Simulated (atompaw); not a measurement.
PBE PAW (atompaw) dataset for neptunium, scalar-relativistic all-electron reference.

- Element: neptunium (Np)
- Generator: atompaw 4.2.0.5
- Type: PAW
- Functional: PBE
- Relativity: scalar-relativistic
- Frozen core: [Rn]
- Valence charge: 7
- Reference configuration: 5f4 6d1 7s1.5 7p0 (charge +0.5)
- Partial waves: 7s (bound); 7s channel at 4.45 Ry; 7p (bound, empty); 7p channel at 2.8 Ry; 6d (bound); 6d channel at 0.05 Ry; 5f (bound); 5f channel at -0.2 Ry
- Local potential: ultrasoft scheme with l = 4 at -0.5 Ry, radius 3.00 bohr
- Core correction: smooth core density matched at 1.90 bohr
- Augmentation charge: besselshape compensation charge, radius 2.45 bohr; PAW radius 3.00 bohr; waves and projectors: bloechl

Calculated quality:

| Quantity | Value |
| --- | --- |
| Cutoffs needed | 25 Ry and 35 Ry (the cutoffs (Ry, on a coarse ladder) from which the occupation-weighted sum of valence levels, in a spherical-Bessel basis at the reference potential, stays within 10 and 1 mRy of its value at 400 Ry) |
| Ghost test | ghost state, extra bound levels that the all-electron valence spectrum of the same l lacks: p at -20.0 eV; a true bound ghost makes a file unfit for plane-wave use (spherical-Bessel basis up to 400 Ry, 20 bohr box) |
| Lowest eigenvalue of the overlap operator | 0.01 (d channel) |
| Overlap eigenvalues printed by atompaw (projector basis) | 0.0114, 0.172, 0.6, 0.629, 1.77, 9.67, 18.7, 681 |
| Share of each valence orbital outside the PAW sphere | 7s 74 %, 7p 93 %, 6d 44 %, 5f 3 % |

Generation and tests took about 16 s on one core of a shared server CPU.
